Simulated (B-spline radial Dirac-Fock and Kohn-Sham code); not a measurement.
## No⁷⁺: input and output of one calculation

ΔSCF core binding energies without Breit or QED terms, calculated with an atomic code on a B-spline grid. Keys: rel is the Hamiltonian (dirac, or spin-free x2c and nr, where L3 and M5 stand for the whole 2p and 3d shells), method is hf or an exchange,correlation pair (spin-unpolarised, also for the hole states), nuc the nuclear model, radius_factor scales its radius, rmax is the box in bohr, h the logarithmic mesh step, order the B-spline order, points the quadrature points per cell, c_factor scales the speed of light, and damp, ndamp, maxit and tol steer the iteration. The run stops when the commutator error falls below 10·tol·max(1, Z/10), or the numerical noise floor, and the energy has settled to about 1e-8 Ha; the virial ratio is −V/T.

Input (task.json):

```json
{"items": [{"Z": 102, "q": 7, "cfg": [[1, 0, 2], [2, 0, 2], [2, 1, 6], [3, 0, 2], [3, 1, 6], [3, 2, 10], [4, 0, 2], [4, 1, 6], [4, 2, 10], [4, 3, 14], [5, 0, 2], [5, 1, 6], [5, 2, 10], [5, 3, 9], [6, 0, 2], [6, 1, 6]], "A": 259, "rrms": 5.8989, "do": "settings", "holes": ["K", "L3", "M5"],
  "settings": [{"rel": "dirac", "method": "hf", "nuc": "fermi", "radius_factor": 1.0, "rmax": 25.0, "h": 0.3, "order": 8, "points": 10, "c_factor": 1.0, "maxit": 60, "damp": 0.5, "ndamp": 3, "tol": 1e-08}]}]}
```

Command: `python xray2_run.py task.json out`

Ground-state iterations:

```
iter   energy (Ha)        error
   1   -36693.61329593  5.54e+00
   2   -36719.83785331  9.18e-01
   3   -36728.28443413  2.68e-01
   4   -36728.90732099  9.18e-02
   5   -36728.96970487  2.94e-02
   6   -36728.97730159  9.42e-03
   7   -36728.97835102  6.16e-04
   8   -36728.97835647  2.15e-04
   9   -36728.97835694  6.10e-06
  10   -36728.97835694  8.01e-07
```

The ground state converged in 10 iterations, with total energy -36728.97836 Ha, virial ratio 1.76617 and highest orbital energy -121.20 eV. ΔSCF binding energies: K (1s) 150390.5 eV, L3 (2p3/2) 22060.4 eV, M5 (3d5/2) 4882.5 eV.
